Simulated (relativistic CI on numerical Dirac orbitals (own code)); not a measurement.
## Inner-shell lines of Au⁶⁴⁺

Method of calculation: Dirac-Coulomb-Breit CI, orbitals from a KLI potential per configuration, QED by a radiative potential, valence Slater integrals scaled by 0.9 (own radial code, finite nucleus).

Configuration list (outside the closed core 2s2 2p6): 1s2 3s2 3p3, 1s 3s2 3p4, 1s 3s2 3p3 4p, 1s2 3s 3p4, 1s 3s 3p4 4p, 1s 3s 3p5. Levels of other configurations are missing.

The table holds the strongest lines. The upper levels have an inner-shell vacancy. Auger decay, open to those above the ionisation limit, is not computed, and radiative decays to configurations outside the model are missing too. Absolute energies can be off by a few tenths of a per cent, and at this charge the scaling can make term splittings too narrow, so close lines can change order. LS names give the leading component, which can be well under half, for lower levels too. Brackets number the levels in order of energy.

```tsv
λ (Å)	Upper	Lower	A (s⁻¹)	gA (s⁻¹)
0.158087	1s 3s2 3p4 4P_5/2 [14]	1s2 3s2 3p3 2D°_5/2 [3]	2.16e+15	1.29e+16
0.158065	1s 3s2 3p4 2S_1/2 [16]	1s2 3s2 3p3 2P°_1/2 [4]	4.82e+15	9.63e+15
0.158063	1s 3s2 3p4 4P_5/2 [14]	1s2 3s2 3p3 4S°_3/2 [2]	2.55e+15	1.53e+16
0.158056	1s 3s2 3p4 2P_3/2 [15]	1s2 3s2 3p3 2D°_5/2 [3]	3.96e+15	1.58e+16
0.157113	1s 3s2 3p4 4P_5/2 [14]	1s2 3s2 3p3 2P°_3/2 [1]	1.69e+15	1.02e+16
0.157111	1s 3s 3p5 2P°_3/2 [22]	1s2 3s 3p4 2S_1/2 [6]	3.08e+15	1.23e+16
0.157086	1s 3s2 3p4 2P_1/2 [19]	1s2 3s2 3p3 2P°_1/2 [4]	3.29e+15	6.59e+15
0.157083	1s 3s 3p5 4P°_5/2 [21]	1s2 3s 3p4 4P_5/2 [5]	4.77e+15	2.86e+16
0.157083	1s 3s2 3p4 2P_3/2 [15]	1s2 3s2 3p3 2P°_3/2 [1]	9.62e+15	3.85e+16
0.157068	1s 3s2 3p4 4P_3/2 [17]	1s2 3s2 3p3 2D°_5/2 [3]	2.72e+15	1.09e+16
0.157065	1s 3s 3p5 2P°_1/2 [23]	1s2 3s 3p4 2S_1/2 [6]	3.10e+15	6.21e+15
0.157059	1s 3s2 3p4 2S_1/2 [16]	1s2 3s2 3p3 2P°_3/2 [1]	4.86e+15	9.72e+15
0.157058	1s 3s2 3p4 2D_5/2 [18]	1s2 3s2 3p3 2D°_5/2 [3]	4.65e+15	2.79e+16
0.157053	1s 3s2 3p4 2D_3/2 [20]	1s2 3s2 3p3 2P°_1/2 [4]	2.81e+15	1.12e+16
0.157044	1s 3s2 3p4 4P_3/2 [17]	1s2 3s2 3p3 4S°_3/2 [2]	2.71e+15	1.08e+16
0.157033	1s 3s 3p5 2P°_3/2 [22]	1s2 3s 3p4 4P_5/2 [5]	7.33e+15	2.93e+16
0.15703	1s 3s2 3p4 2P_1/2 [19]	1s2 3s2 3p3 4S°_3/2 [2]	7.95e+15	1.59e+16
0.15702	1s 3s2 3p4 2D_3/2 [20]	1s2 3s2 3p3 2D°_5/2 [3]	5.01e+15	2.01e+16
0.156996	1s 3s2 3p4 2D_3/2 [20]	1s2 3s2 3p3 4S°_3/2 [2]	2.56e+15	1.02e+16
0.151215	1s 3s 3p4 4p 4D°_7/2 [51]	1s2 3s 3p4 4P_5/2 [5]	1.15e+15	9.20e+15
0.151197	1s 3s2 3p3 4p 2D_5/2 [29]	1s2 3s2 3p3 2P°_3/2 [1]	1.14e+15	6.82e+15
0.151163	1s 3s2 3p3 4p 2F_7/2 [42]	1s2 3s2 3p3 2D°_5/2 [3]	1.15e+15	9.17e+15
0.15115	1s 3s2 3p3 4p 4P_5/2 [41]	1s2 3s2 3p3 4S°_3/2 [2]	8.63e+14	5.18e+15
0.150848	1s 3s 3p4 4p 4D°_7/2 [82]	1s2 3s 3p4 4P_5/2 [5]	8.02e+14	6.42e+15
0.150833	1s 3s 3p4 4p 4S°_3/2 [83]	1s2 3s 3p4 4P_5/2 [5]	1.85e+15	7.40e+15
0.150824	1s 3s 3p4 4p 2P°_3/2 [90]	1s2 3s 3p4 2S_1/2 [6]	1.56e+15	6.23e+15
0.150818	1s 3s 3p4 4p 4P°_5/2 [84]	1s2 3s 3p4 4P_5/2 [5]	2.21e+15	1.32e+16
0.150811	1s 3s2 3p3 4p 4P_5/2 [36]	1s2 3s2 3p3 2P°_3/2 [1]	1.63e+15	9.77e+15
0.150801	1s 3s2 3p3 4p 2D_5/2 [37]	1s2 3s2 3p3 2P°_3/2 [1]	9.19e+14	5.51e+15
0.150794	1s 3s 3p4 4p 4D°_7/2 [85]	1s2 3s 3p4 4P_5/2 [5]	1.47e+15	1.17e+16
0.150793	1s 3s2 3p3 4p 4D_7/2 [59]	1s2 3s2 3p3 2D°_5/2 [3]	7.07e+14	5.66e+15
0.150787	1s 3s2 3p3 4p 2P_3/2 [38]	1s2 3s2 3p3 2P°_3/2 [1]	1.51e+15	6.05e+15
0.150763	1s 3s2 3p3 4p 4P_5/2 [63]	1s2 3s2 3p3 4S°_3/2 [2]	1.90e+15	1.14e+16
0.150761	1s 3s2 3p3 4p 2D_5/2 [66]	1s2 3s2 3p3 2D°_5/2 [3]	2.13e+15	1.28e+16
0.150749	1s 3s2 3p3 4p 2F_7/2 [71]	1s2 3s2 3p3 2D°_5/2 [3]	1.81e+15	1.44e+16
```

Time and hardware: the calculation behind this took 0.45 s (wall time) on one thread (processor not recorded).
